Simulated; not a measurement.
MoO naphthalocyanine (C₄₈H₂₄MoN₈O) was relaxed with r2SCAN-D4 (def2-SVP) in these states: neutral singlet, neutral triplet. The geometries follow in no particular order.

In the def2 sets Mo takes a core potential; there is no spin–orbit coupling. Single mean-field runs in def2-SVP are fitted with def2-universal-jkfit.

A:

Cartesian coordinates in Å:
```
C 5.881 -4.824 4.862
C 4.825 -5.760 5.003
C 3.620 -5.552 4.362
C 3.409 -4.403 3.549
C 2.173 -4.181 2.888
C 2.035 -3.050 2.107
C 3.099 -2.112 1.961
C 4.310 -2.292 2.598
C 4.489 -3.448 3.403
C 5.715 -3.698 4.081
C 2.597 -1.045 1.108
N 3.265 0.073 0.884
C 2.790 1.119 0.228
N 1.585 1.208 -0.441
C 1.423 2.488 -0.932
N 0.373 2.968 -1.577
C -0.764 2.319 -1.758
N -1.093 1.038 -1.337
C -2.438 0.818 -1.570
N -3.121 -0.278 -1.310
C -2.609 -1.323 -0.675
N -1.331 -1.471 -0.168
C -1.246 -2.688 0.487
N -0.220 -3.181 1.167
C 0.929 -2.552 1.306
N 1.308 -1.364 0.707
C -2.515 -3.382 0.360
C -2.949 -4.608 0.827
C -4.281 -5.006 0.548
C -4.788 -6.262 0.987
C -6.085 -6.642 0.712
C -6.944 -5.782 -0.019
C -6.491 -4.557 -0.462
C -5.159 -4.127 -0.199
C -4.686 -2.869 -0.652
C -3.378 -2.518 -0.375
C -3.006 1.994 -2.208
C -4.284 2.279 -2.648
C -4.527 3.537 -3.259
C -5.818 3.890 -3.743
C -6.046 5.116 -4.336
C -4.990 6.052 -4.473
C -3.724 5.745 -4.017
C -3.447 4.493 -3.401
C -2.147 4.170 -2.931
C -1.943 2.933 -2.351
C 2.598 3.270 -0.590
C 2.947 4.581 -0.855
C 4.197 5.059 -0.385
C 4.617 6.398 -0.623
C 5.833 6.857 -0.161
C 6.694 5.996 0.567
C 6.323 4.691 0.819
C 5.076 4.178 0.360
C 4.687 2.840 0.618
C 3.464 2.402 0.143
H 6.832 -5.000 5.374
H 4.969 -6.648 5.626
H 2.804 -6.272 4.470
H 1.349 -4.894 2.995
H 5.117 -1.562 2.485
H 6.529 -2.975 3.969
H -2.280 -5.260 1.395
H -4.123 -6.924 1.550
H -6.457 -7.612 1.057
H -7.970 -6.096 -0.231
H -7.151 -3.892 -1.027
H -5.341 -2.195 -1.211
H -5.093 1.552 -2.532
H -6.632 3.166 -3.635
H -7.046 5.370 -4.700
H -5.183 7.019 -4.946
H -2.907 6.466 -4.123
H -1.326 4.886 -3.029
H 2.276 5.237 -1.415
H 3.951 7.061 -1.185
H 6.140 7.890 -0.355
H 7.657 6.371 0.927
H 6.986 4.025 1.380
H 5.343 2.168 1.179
Mo 0.353 -0.406 -0.888
O 0.975 -1.006 -2.315
```

B:

Cartesian coordinates in Å:
```
C -2.714 -1.157 8.526
C -3.948 -1.567 7.959
C -4.086 -1.660 6.590
C -3.004 -1.347 5.719
C -3.139 -1.438 4.312
C -2.047 -1.128 3.522
C -0.804 -0.713 4.088
C -0.645 -0.608 5.460
C -1.742 -0.927 6.298
C -1.642 -0.845 7.716
C 0.098 -0.464 2.989
N 1.328 -0.020 3.116
C 2.134 0.293 2.124
N 1.865 0.174 0.745
C 2.942 0.682 0.034
N 3.053 0.824 -1.276
C 2.078 0.547 -2.123
N 0.833 0.004 -1.839
C 0.072 -0.033 -3.025
N -1.179 -0.418 -3.147
C -1.964 -0.793 -2.160
N -1.617 -0.901 -0.798
C -2.746 -1.256 -0.075
N -2.862 -1.383 1.236
C -1.884 -1.116 2.082
N -0.581 -0.745 1.785
C -3.850 -1.431 -0.995
C -5.169 -1.787 -0.777
C -6.042 -1.866 -1.890
C -7.408 -2.235 -1.737
C -8.252 -2.309 -2.825
C -7.767 -2.017 -4.126
C -6.449 -1.656 -4.316
C -5.545 -1.567 -3.220
C -4.191 -1.196 -3.408
C -3.359 -1.133 -2.302
C 0.890 0.462 -4.107
C 0.642 0.621 -5.460
C 1.669 1.146 -6.283
C 1.481 1.326 -7.682
C 2.484 1.839 -8.477
C 3.735 2.201 -7.912
C 3.957 2.041 -6.561
C 2.948 1.515 -5.706
C 3.170 1.347 -4.317
C 2.151 0.821 -3.544
C 3.963 1.100 0.971
C 5.212 1.658 0.768
C 5.999 1.986 1.899
C 7.296 2.557 1.760
C 8.056 2.876 2.865
C 7.553 2.637 4.171
C 6.302 2.084 4.347
C 5.484 1.741 3.233
C 4.197 1.176 3.407
C 3.452 0.861 2.282
H -2.616 -1.085 9.613
H -4.790 -1.812 8.613
H -5.035 -1.979 6.147
H -4.085 -1.749 3.859
H 0.307 -0.286 5.890
H -0.691 -0.526 8.154
H -5.529 -2.004 0.232
H -7.777 -2.460 -0.731
H -9.299 -2.594 -2.689
H -8.446 -2.079 -4.982
H -6.076 -1.430 -5.320
H -3.812 -0.964 -4.407
H -0.326 0.346 -5.887
H 0.516 1.046 -8.119
H 2.319 1.969 -9.551
H 4.522 2.608 -8.554
H 4.920 2.319 -6.120
H 4.128 1.623 -3.866
H 5.584 1.840 -0.244
H 7.679 2.740 0.751
H 9.050 3.315 2.740
H 8.165 2.894 5.040
H 5.914 1.899 5.354
H 3.801 0.994 4.410
Mo 0.315 -0.922 -0.067
O 0.853 -2.503 -0.184
```

**Question.** Judge from the bond lengths which geometry belongs to which state (an estimate).

**Answer.** A is the neutral singlet (N22–Mo81 2.119 Å, C13–N14 1.381 Å, N18–Mo81 2.093 Å); B is the neutral triplet (N22–Mo81 2.066 Å, C13–N14 1.410 Å, N18–Mo81 2.065 Å).

The restricted singlet is unstable towards broken spin symmetry in Hartree–Fock (as tested in another run); at r2SCAN-D4/def2-SVP this wasn't settled. At PBE0-D4/def2-TZVP a singlet lies 0.40 eV below the neutral triplet.

Cost: of two timed runs behind this (r2SCAN-D4/def2-SVP relaxation; inputs of 82 atoms), the shorter took 62 s of wall time and the longer 85 s, on one NVIDIA H100 GPU, with 11 threads of AMD EPYC 7R13. Launch command: `dft run in.yaml --threads 11 --pin off --events-out ev --progress --plain --max-ram 174080MiB --backend cuda --devices 0, --max-vram 75GiB`. The hosts were shared, so the times are rough. The program was a development build.
